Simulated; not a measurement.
Program: an electronic-structure code. Geometries: PBE0-D4/def2-TZVP. ΔE: electronic, gas phase. CCSD(T)/CBS is the MP2 limit (def2-TZVPP, def2-QZVPP) plus CCSD(T) − MP2 in def2-TZVPP, frozen cores. This one scheme is used for every species. Functionals use def2-TZVPP. B3LYP here is the variant with VWN-RPA as its local correlation; programs differ in this. Each species was taken in one conformer, which may not be the lowest.

Consider the hydrogenolysis of a B–N bond: `CCNBN` + H₂ → `BN` + `CCN`.

```csv
level,ΔE (kJ/mol),difference from CCSD(T)/CBS
PBE-D4,78.6,2.9
r2SCAN-D4,81.0,5.3
PBE0-D4,76.8,1.1
B3LYP-D4,77.6,1.9
ωB97X-V,74.1,-1.6
ωB97M-V,76.4,0.7
B2PLYP,72.8,-2.9
PBE,73.0,-2.7
r2SCAN,79.2,3.5
PBE0,71.8,-3.9
B3LYP,68.8,-6.9
HF/def2-TZVPP,58.4,-17.3
MP2/def2-TZVPP,80.6,4.9
SCS-MP2/def2-TZVPP,74.0,-1.7
CCSD/def2-TZVPP,70.3,-5.4
CCSD(T)/def2-TZVPP,73.8,-1.9
HF/def2-QZVPP,58.7,-17.0
MP2/def2-QZVPP,81.9,6.2
SCS-MP2/def2-QZVPP,75.3,-0.4
HF/CBS(def2),58.8,-16.9
MP2/CBS(def2),82.6,6.9
CCSD/CBS(def2),72.3,-3.4
CCSD(T)/CBS,75.7,0
```

Largest T1 diagnostic among the species: 0.012.

In def2-TZVPP, CCSD(T) changes the Hartree–Fock value by +15.4 kJ/mol (the triples alone add +3.5 kJ/mol) and MP2 changes it by +22.2 kJ/mol. The D4 term adds +8.7 kJ/mol with B3LYP and +5.0 kJ/mol with PBE0; it sums over pairs of atoms, weighted by their polarisabilities, and B3LYP, whose exchange is more repulsive, gets the larger term.

CCSD(T)/CBS has its own doubt, a few kJ/mol and more with outer-core shells, so smaller differences from it don't rank the levels.

Wall-clock times of runs on species here (2 to 14 atoms): PBE0-D4/def2-TZVPP single point (4 runs), 0.05 to 2.3 s each on 2 to 4 threads; B97M-V/def2-TZVPP single point (3 runs), 0.15 to 3.3 s each on 2 threads; PBE0-D4/def2-TZVP relaxation (4 runs), 0.15 to 24 s each on 2 to 4 threads; MP2/def2-QZVPP single point (2 runs), 8.5 to 27 s each on 2 to 4 threads. The processor was Arm Neoverse V2 (where recorded). Some hosts were shared, so the times are rough. The program was a development build.
